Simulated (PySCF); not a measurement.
# Substituent effects on chemical shifts

Parent skeleton `[CH3:1][N:2]([CH3:3])[SiH2:4][SH:5]`; one hydrogen on atom 1 is replaced by X. Hydrogens on one atom are averaged.

All values are calculated (PySCF): GFN2-xTB structure, σ from GIAO-PBE0/pcSseg-1. Fast rotation and ring inversion assumed for equivalent nuclei, relativity neglected, isolated molecule, one computed conformer.

References, each an isolated molecule treated in the same way: $^{13}$C (σref 186.93) and $^{29}$Si (σref 349.16) and $^{1}$H (σref 31.72) against TMS; NH3 for $^{15}$N (σref 267.73); $^{33}$S (σref 503.73) vs CS2.

Parent (X = H): C1 39.8, N2 10.0, C3 39.8, Si4 -24.7, S5 -264.2, H(C1) 2.59, H(C3) 2.59, H(Si4) 5.44, H(S5) -0.27 ppm. Effects are Δδ = δ(X) − δ(H), positive for deshielding.

(1) Order these by the shift of S5, most shielded first.
A. X = cPr
B. X = vinyl
C. X = 2-thienyl

(2) Order these by the shift of H(C1), most shielded first.
A. X = CH3
B. X = vinyl
C. X = cPr
D. X = 2-thienyl

(3) Order these by the shift of C1, most shielded first.
A. X = cPr
B. X = 2-thienyl
C. X = vinyl
D. X = CH3

## Answers

(1) B (+32.9 ppm), C (+41.5 ppm), A (+43.9 ppm).

(2) C (+0.11 ppm), A (+0.61 ppm), B (+1.03 ppm), D (+1.72 ppm).

(3) D (+7.3 ppm), B (+11.0 ppm), C (+14.6 ppm), A (+21.8 ppm).

Experimental scales use liquid or dissolved standards, which lie at an offset from isolated NH3 (liquid NH3: subtract about 20 ppm).

Run times: 5 timed runs behind this (PBE0/pcSseg-1 NMR shielding; inputs of 14 to 21 atoms) took 37 s to 2.6 min of wall time each (median 75 s), on one thread of Intel Xeon at 2.5 GHz. The hosts were shared with other jobs, which can slow a run.
